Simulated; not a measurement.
Polarisabilities and homonuclear dispersion coefficients (atomic units). Calculated with a radial shooting solver on a logarithmic mesh with Libxc functionals: non-relativistic Kohn-Sham, exchange-only LDA, spin-unpolarised, spherical densities, point nucleus. Response by self-consistent Sternheimer equations with the Hartree and adiabatic exchange-only LDA kernel. For heavy and open-shell atoms this level of theory can miss by tens of per cent. "Uncoupled" leaves out the induced potential. Quadrupole and octupole values are given only where no p, d or f shell is open. The Sternheimer factor gamma scales a distant field gradient at the nucleus by 1 - gamma.

Al+: configuration [Ne] 3s2; alpha1 (bohr^3) 24.09; alpha1, uncoupled 42.61; alpha2 (bohr^5) 137.6; alpha3 (bohr^7) 1270; C6 121.7; C8 4210; Sternheimer gamma -0.713
P: configuration [Ne] 3s2 3p3; alpha1 (bohr^3) 34.15; alpha1, uncoupled 51.04; C6 266.1; recommended alpha1 25 +/- 1
Ga: configuration [Ar] 3d10 4s2 4p1; alpha1 (bohr^3) 81.61; alpha1, uncoupled 109.1; C6 694.2; recommended alpha1 50 +/- 3
Kr2+: configuration [Ar] 3d10 4s2 4p4; alpha1 (bohr^3) 7.773; alpha1, uncoupled 12.48; C6 38.97
Br2+: configuration [Ar] 3d10 4s2 4p3; alpha1 (bohr^3) 8.736; alpha1, uncoupled 14.10; C6 43.07
As: configuration [Ar] 3d10 4s2 4p3; alpha1 (bohr^3) 40.64; alpha1, uncoupled 59.77; C6 360.0; recommended alpha1 30 +/- 1
In2+: configuration [Kr] 4d10 5s1; alpha1 (bohr^3) 14.50; alpha1, uncoupled 23.78; alpha2 (bohr^5) 55.33; alpha3 (bohr^7) 449.8; C6 68.85; C8 1550; Sternheimer gamma -20.0
Tc2+: configuration [Kr] 4d5; alpha1 (bohr^3) 9.764; alpha1, uncoupled 14.32; C6 52.75

Recommended values: Schwerdtfeger and Nagle, table of static dipole polarisabilities (2023 update), measured or computed.

Beside tabulated values, note that relativity, absent from the non-relativistic runs, is large for the heavy elements, and spin-unpolarised runs miss the spin-polarisation part of the exchange energy of open shells.

Time and hardware: 8 timed runs behind this took 0.34 to 1.1 s of wall time each (median 0.84 s), on one thread (processor not recorded).
